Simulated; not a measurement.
All-electron atom: Al III in [Ne] 3s1. Calculated with a radial shooting solver on a logarithmic mesh with Libxc functionals: non-relativistic Kohn-Sham, HCTH/407, spin-unpolarised, spherical densities, point nucleus.

Radial electron density D(r) = 4 pi r^2 rho(r):

r (bohr),D(r) (e/bohr)
0.004387,0.3017
0.004987,0.3837
0.005667,0.4870
0.00639,0.6076
0.007263,0.7673
0.008254,0.9660
0.009382,1.212
0.01066,1.514
0.01212,1.884
0.01377,2.331
0.01565,2.868
0.01765,3.462
0.02006,4.202
0.0228,5.057
0.02591,6.028
0.02945,7.107
0.03347,8.278
0.03804,9.508
0.04324,10.75
0.04875,11.87
0.05541,12.94
0.06298,13.81
0.07157,14.37
0.08135,14.56
0.09246,14.33
0.1051,13.68
0.1194,12.69
0.1347,11.56
0.153,10.34
0.1739,9.306
0.1977,8.673
0.2247,8.576
0.2554,9.040
0.2903,9.949
0.3299,11.07
0.3719,12.02
0.4227,12.64
0.4805,12.61
0.5461,11.84
0.6206,10.40
0.7054,8.496
0.8017,6.431
0.9112,4.500
1.027,3.016
1.168,1.884
1.327,1.195
1.508,0.8408
1.714,0.6834
1.948,0.6034
2.214,0.5208
2.517,0.4100
2.838,0.2952
3.225,0.1849
3.666,0.1002
4.166,0.04481
4.735,0.01597
5.382,0.004473
6.116,0.0009732
6.952,0.0001612

D(r) has 2 maxima, at r = 0.0807, 0.447 bohr, and minima at 0.216 bohr, inside which lie 2.21 electrons.

The calculation behind this needed 0.06 s (wall time) on one thread (processor not recorded).
